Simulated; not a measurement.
Results of a calculation; reference values are marked as such.
Q: Spin polarisation of the 4s1 shell in Cu. Start: [Ar] 3d10 4s(up 0.5, down 0.5); electrons of 4s are moved from spin down to spin up, other shells keep equal spins. Code: a radial shooting solver on a logarithmic mesh with Libxc functionals. Model: non-relativistic Kohn-Sham, PBE, spin-polarised, spherical densities, point nucleus. Estimate the energy gained and the exchange splitting at a moment of 1 Bohr magnetons.

A: At moment 1 the spin-polarisation energy is -0.232 eV and the 4s exchange splitting 0.942 eV, that is 0.942 eV per Bohr magneton; E = -I m^2/4 would give I = 0.929 eV.

Timing: two timed runs behind this took 0.19 s of wall time each, on one thread (processor not recorded).
